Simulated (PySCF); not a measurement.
Cl2Pb, charge -1, doublet, geometry from GFN2-xTB (such geometries of metal compounds can be far from the true shape) (a state made from the parent by changing its charge; the spin is typed, not shown lowest) (core potentials on Pb). Base run: DF-HF/def2-TZVP (PySCF).

Input for PySCF:
```python
from pyscf import gto, scf

mol = gto.M(
    atom='''
Pb    0.00704312   -0.01025569    0.42593907
Cl    1.47900338    1.68337558   -1.01206530
Cl   -1.51297608   -1.63390696   -1.04246435
''',
    basis='def2-tzvp',
    ecp={'Pb': 'def2-tzvp'},
    charge=-1,
    spin=1,
    verbose=4,
)

mf = scf.UHF(mol)
mf = mf.density_fit(auxbasis='def2-universal-jkfit')
mf.kernel()
```

Variants of this job, named by their change:

```csv
change,ΔE vs base (kcal/mol),<S^2>,SCF cycles
base,0.000,0.761,12
charge = -1; multiplicity = 4,93.1,3.804,16
charge = 1; multiplicity = 2,260.5,0.911,16
charge = 0; multiplicity = 3,…,…,16
reference = restricted open-shell,1.89,0.750,11
charge = 0; multiplicity = 1,39.05,0.000,11
charge = -2; multiplicity = 1,109.8,0.000,11
charge = -1; multiplicity = 6; reference = restricted open-shell,218.5,8.750,44
charge = 1; multiplicity = 2; reference = restricted open-shell,…,0.750,13
charge = -1; multiplicity = 6,210.0,8.776,39
charge = -1; multiplicity = 4; reference = restricted open-shell,100.0,3.750,13
```

Task: What belongs in the gaps?

Result: 
- charge = 0; multiplicity = 3, ΔE vs base (kcal/mol): 102.2
- charge = 0; multiplicity = 3, <S^2>: 2.090
- charge = 1; multiplicity = 2; reference = restricted open-shell, ΔE vs base (kcal/mol): 272.9

Open shells are given as the SCF converged; they aren't shown to be the lowest states, and a large step between rows can be another state.

All states are at the same geometry, so the differences are vertical. Another spin state of an ion may lie lower. Anions depend strongly on diffuse functions, and one that lies above the neutral species isn't bound at this level. A row whose <S^2> is well above S(S+1) is a mixture of spin states.
